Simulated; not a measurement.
All-electron atom: the nitrogen ion N+ in [He] 2s2 2p2.

All-electron calculation, Dirac Kohn-Sham, SOGGA, spin-unpolarised, spherical densities, point nucleus; open shells fill j = l - 1/2 first. Program: a radial shooting solver on a logarithmic mesh with Libxc functionals.

Energy parts (hartree):
| part | energy |
|---|---|
| total | -53.70608 |
| kinetic | 53.62830 |
| electron-nucleus | -123.62493 |
| Hartree | 22.21557 |
| exchange-correlation | -5.92502 |

Orbitals (lengths in bohr, moments of r in powers of bohr):
orbital  occ.  eigenvalue (hartree)    <r^2>     <r>
1s1/2       2             -14.69141  0.07164  0.2301
2s1/2       2              -1.18344    1.862   1.247
2p1/2       2              -0.75297    2.066   1.277
2p3/2       0              -0.75210    2.069   1.279

The highest occupied level is 2p1/2 at -20.489 eV. For comparison, the ionisation energy in NIST's Atomic Spectra Database is 29.601 eV (semi-empirical). In exact Kohn-Sham theory the highest level is minus the ionisation energy, but local and semilocal functionals leave it too shallow, through self-interaction and a potential that decays too fast; potentials with the right tail come closer.

Beside tabulated values, note that spin-unpolarised runs miss the spin-polarisation part of the exchange energy of open shells.

The run behind this took 0.03 s on one thread (processor not recorded).
